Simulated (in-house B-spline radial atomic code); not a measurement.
Radial electron density of Bk, [Rn] 5f9 7s2. Level of theory: scalar-relativistic (X2C) Hartree-Fock, spin-polarised, averaged over the determinants with the given up and down occupations, Fermi nucleus of rms radius 5.81532 fm; calculated with a B-spline radial code for spherical atoms.

One-electron X2C: radii and densities carry no picture-change correction, so inner-shell <1/r> comes out high (for 1s by about 2 % at Z = 33, 5 % at 54, 10 % at 75, 30 % at 118) and <r> low.

Columns: r (bohr), 4πr²n(r) (electrons per bohr), bar.

```
0.000206    8.814 ##
0.000262    11.78 ###
0.000332    15.51 ####
0.000422    20.32 #####
0.000536    26.38 ######
 0.00068    33.93 ########
0.000863    43.28 ##########
  0.0011    54.86 ############
 0.00139    68.12 ###############
 0.00177    83.85 ###################
 0.00224    100.7 #######################
 0.00285    118.5 ###########################
 0.00361    134.7 ###############################
 0.00459    147.8 ##################################
 0.00582    154.6 ###################################
 0.00739    153.4 ###################################
 0.00939    144.3 #################################
  0.0119    131.8 ##############################
  0.0151    123.8 ############################
  0.0192    130.1 #############################
  0.0244    153.6 ###################################
  0.0309    182.2 #########################################
  0.0393    194.1 ############################################
  0.0499    177.1 ########################################
  0.0633    153.7 ###################################
  0.0804    159.9 ####################################
   0.102    185.6 ##########################################
    0.13    174.7 ########################################
   0.164    130.9 ##############################
   0.209    120.9 ###########################
   0.265      139 ################################
   0.337    112.7 ##########################
   0.427    64.02 ###############
   0.542    47.24 ###########
   0.688    44.01 ##########
   0.874    31.62 #######
    1.11    20.16 #####
    1.41    13.22 ###
    1.79    7.453 ##
    2.27    3.251 #
    2.88    1.324 
    3.66    0.737 
    4.65   0.4685 
     5.9   0.2295 
    7.49  0.07271 
     9.5  0.01339 
    12.1 0.001187 
    15.3 4.834e-05
```

On this grid the curve has 4 maxima, near 0.00582, 0.0393, 0.102, 0.265 bohr.

The 5f up radial function P(r) = rR(r), positive near the nucleus:

```csv
r (bohr),P
0.0192,0.001847
0.0309,0.008925
0.0499,0.03821
0.0804,0.1319
0.13,0.3327
0.209,0.4999
0.337,0.2223
0.542,-0.5449
0.874,-0.9917
1.41,-0.729
2.27,-0.3086
3.66,-0.07772
5.9,-0.009695
```

Timing: the calculation behind this took 1 s of wall time on one thread (processor not recorded).
